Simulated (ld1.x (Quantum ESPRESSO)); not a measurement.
## Building the RRKJ potential for copper (PBEsol, fully relativistic).

ld1.x (Quantum ESPRESSO) 7.5 was run on this input:

```
&input
   title='Cu', zed=29., rel=2, dft='PBESOL', iswitch=3,
   config='[Ar] 3d10 4s1 4p0', rel_dist='average',
   nld=5, rlderiv=2.65, eminld=-2.0, emaxld=5.0, deld=0.02
 /
 &inputp
   pseudotype=2, tm=.false., lloc=1,
   nlcc=.false.,
   file_pseudopw='Cu.UPF', file_wfcaegen='ae.wfc', file_wfcncgen='nc.wfc', file_beta='beta', file_chi='chi'
 /
3
4S  1  0   1.00   0.00  2.35  2.35  0.0
3D  3  2  10.00   0.00  0.85  0.85  0.0
4P  2  1   0.00   0.00  2.45  2.45  0.0
 &test
   configts(1)='3d10 4s1 4p0'
 /
```

Command:

```bash
ld1.x < Cu.in > Cu.out
```

The program printed (shortened: banner, matrices, multipoles, cross overlaps and the repeated all-electron block are left out):

```
[... start of the log left out ...]
     s(2P/2P) =  1.000000  <r> =   0.2076  <r2> =    0.0528  r(max) =   0.1585
     s(3S/3S) =  1.000000  <r> =   0.7124  <r2> =    0.5874  r(max) =   0.6112
     s(3P/3P) =  1.000000  <r> =   0.7426  <r2> =    0.6532  r(max) =   0.6112
     s(3P/3P) =  1.000000  <r> =   0.7535  <r2> =    0.6726  r(max) =   0.6189
     s(3D/3D) =  1.000000  <r> =   1.0395  <r2> =    1.5462  r(max) =   0.6036
     s(3D/3D) =  1.000000  <r> =   1.0525  <r2> =    1.5919  r(max) =   0.6036
     s(4S/4S) =  1.000000  <r> =   2.9163  <r2> =   10.0624  r(max) =   2.2710
     s(4P/4P) =  1.000000  <r> =   5.1143  <r2> =   32.8777  r(max) =   3.5173
     s(4P/4P) =  1.000000  <r> =   5.2172  <r2> =   34.2264  r(max) =   3.6064

     ------------------------ End of All-electron run ------------------------

     --------------------- Generating NC pseudopotential ---------------------

      Generating local pot.: lloc=1, j= 0.50, matching radius rcloc =   2.4500

      Generating local pot.: lloc=1, j= 1.50, matching radius rcloc =   2.4500

     Fully relativistic calculation: |psi|^2

     Wfc 4S LC norm =  0.99996977 SC norm =  0.00002793 missing  0.00000230

     Wfc 3D LC norm =  0.99975158 SC norm =  0.00024842 missing  0.00000001

     Wfc 3D LC norm =  0.99975501 SC norm =  0.00024426 missing  0.00000073

      Wfc   4S  rcut= 2.358  Estimated cut-off energy=       22.27 Ry
     l=   0 Node at 0.42008600
      This function has    1 nodes for 0 < r <    2.358

 %%%%%%%%%%%%%%%%%%%%%%%%%%%%%%%%%%%%%%%%%%%%%%%%%%%%%%%%%%%%%%%%%%%%%%%%%%%%%%
     Error in routine compute_phi (1):
     phi has nodes before r_c
 %%%%%%%%%%%%%%%%%%%%%%%%%%%%%%%%%%%%%%%%%%%%%%%%%%%%%%%%%%%%%%%%%%%%%%%%%%%%%%

     stopping ...
```

The run stopped because the RRKJ expansion in Bessel functions gave a pseudo-wave with a node inside its radius.

The run took about 0.1 s on one core of a shared server CPU.
